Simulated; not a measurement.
Input:

Input:
```yaml
crystal:
  periodic: [false, false, false]
  atoms:
    - {symbol: Cr, position_ang: [-0.00000000, -0.00000000, -1.11168607]}
    - {symbol: Mo, position_ang: [0.00000000, 0.00000000, 0.63524918]}
basis:
  gaussian:
    orbitals: def2-TZVPD
hamiltonian:
  xc: {name: wB97M-V}
total_charge: 1
magnetization: {spin_polarized: true, initial_magnetization: 1}
```

Task: Which total energy does the run end on?

Result: -1112.12499 Eh (wB97M-V/def2-TZVPD). The basis has 88 functions.

This state (charge 1, doublet) is run at the relaxed geometry of the species with charge 0 and multiplicity 1.

The determinant is spin-contaminated: <S^2> is 2.68 against 0.75 for a pure state.
